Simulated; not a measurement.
Geometry optimisation, RKS PBE-D4/STO-3G.

Input:

```yaml
crystal:
  periodic: [false, false, false]
  atoms:
    - { symbol: F, position_ang: [-0.6738, -1.5381, 1.3629] }
    - { symbol: C, position_ang: [-0.002, -1.0124, 0.2904] }
    - { symbol: Si, position_ang: [1.7632, -1.3178, 0.6619] }
    - { symbol: C, position_ang: [-0.3047, 0.4668, 0.115] }
    - { symbol: O, position_ang: [-1.7692, 0.5938, -0.2708] }
    - { symbol: C, position_ang: [-1.6005, 1.7768, -1.0878] }
    - { symbol: S, position_ang: [0.087, 1.199, -1.4693] }
    - { symbol: H, position_ang: [-0.26, -1.5839, -0.5873] }
    - { symbol: H, position_ang: [2.2369, -0.492, 1.887] }
    - { symbol: H, position_ang: [2.6691, -0.9484, -0.4473] }
    - { symbol: H, position_ang: [2.0409, -2.7535, 0.9983] }
    - { symbol: H, position_ang: [-0.1321, 1.0815, 1.0141] }
    - { symbol: H, position_ang: [-1.7358, 2.7191, -0.535] }
    - { symbol: H, position_ang: [-2.3317, 1.7801, -1.9032] }
basis:
  gaussian: { orbitals: STO-3G }
hamiltonian:
  xc: pbe
  dispersion: d4
relax:
  f_tol: 0.02
  max_steps: 40
scf:
  lower_state_search: "off"
```

Launched with:

```bash
$ dft run input.yaml --threads 1 --pin off --max-ram 2048MiB --backend cpu --events-out ev --progress --plain --runs-dir out
```

**Question.** Where does it end, and by what steps?

**Answer.** The run converged. The force dipped under the threshold on the way, but the program's further checks kept it going. Limits of this set-up: minimal basis. After 11 steps the energy has fallen by 1.171 eV; H14 moved furthest, 0.78 Å.

```json
{"step": "0", "energy less start (eV)": "0.0000", "largest force component (eV/Å)": "4.370", "accepted": "yes"}
{"step": "1", "energy less start (eV)": "-1.0358", "largest force component (eV/Å)": "0.895", "accepted": "yes"}
{"step": "2", "energy less start (eV)": "-1.1124", "largest force component (eV/Å)": "0.349", "accepted": "yes"}
{"step": "3", "energy less start (eV)": "-1.1360", "largest force component (eV/Å)": "0.172", "accepted": "yes"}
{"step": "4", "energy less start (eV)": "-1.1502", "largest force component (eV/Å)": "0.170", "accepted": "yes"}
{"step": "5", "energy less start (eV)": "-1.1598", "largest force component (eV/Å)": "0.225", "accepted": "yes"}
{"step": "6", "energy less start (eV)": "-1.1653", "largest force component (eV/Å)": "0.189", "accepted": "yes"}
{"step": "7", "energy less start (eV)": "-1.1685", "largest force component (eV/Å)": "0.127", "accepted": "yes"}
{"step": "8", "energy less start (eV)": "-1.1700", "largest force component (eV/Å)": "0.045", "accepted": "yes"}
{"step": "9", "energy less start (eV)": "-1.1703", "largest force component (eV/Å)": "0.019", "accepted": "yes"}
{"step": "10", "energy less start (eV)": "-1.1705", "largest force component (eV/Å)": "0.021", "accepted": "yes"}
{"step": "11", "energy less start (eV)": "-1.1706", "largest force component (eV/Å)": "0.012", "accepted": "yes"}
```

```xyz
14
Properties=species:S:1:pos:R:3
F -0.818 -1.616 1.457
C -0.087 -0.997 0.410
Si 1.816 -1.313 0.534
C -0.400 0.569 0.418
O -1.834 0.867 0.053
C -1.496 1.656 -1.179
S 0.334 1.547 -0.977
H -0.448 -1.393 -0.582
H 2.360 -0.608 1.684
H 2.470 -0.838 -0.676
H 2.062 -2.739 0.683
H -0.166 0.969 1.443
H -1.913 2.696 -1.128
H -1.893 1.171 -2.111
```

Whether the end is a true minimum wasn't checked by a vibrational analysis.

Run time: 45 s on 1 thread of Arm Neoverse V1, with other jobs on the host, peak memory 0.16 GiB.
